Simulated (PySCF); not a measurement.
The PySCF input:
```python
from pyscf import gto, scf, mp

mol = gto.Mole()
mol.atom = '''
    C     0.00334141    0.00125523   -1.23755640
    C    -0.00040118   -0.00015071    0.14858327
    N    -0.00350170   -0.00131545    1.29692576
    H     0.00839961    1.03012222   -1.61351707
    H     0.89303023   -0.51610608   -1.61269688
    H    -0.88835179   -0.50910325   -1.61749951
    H    -0.00620750   -0.00233191    2.29907192
'''
mol.basis = '6-311++g**'
mol.charge = 1
mol.verbose = 5
mol.build()

mf = scf.RHF(mol)
mf.kernel()

pt = mp.MP2(mf, frozen=3)
pt.kernel()
print('E(MP2) = %.10f' % pt.e_tot)
```

Give the MP2 correlation energy at the level MP2/6-311++G** (PySCF).

-0.4432 Eh

Predict the number of basis functions from MP2/6-311++G**.

94

What is the computed total energy (MP2/6-311++G**)?

-132.7113 Eh

What is the computed SCF-reference Mulliken (on the basis functions themselves) charges in atom order (MP2/6-311++G**)?

C1 -0.59, C2 0.82, N3 -0.41, H4 0.25, H5 0.25, H6 0.25, H7 0.42

Predict the SCF-reference HOMO-LUMO gap from MP2/6-311++G**.

17.70 eV

Predict the SCF-reference HOMO energy from MP2/6-311++G**.

-20.64 eV
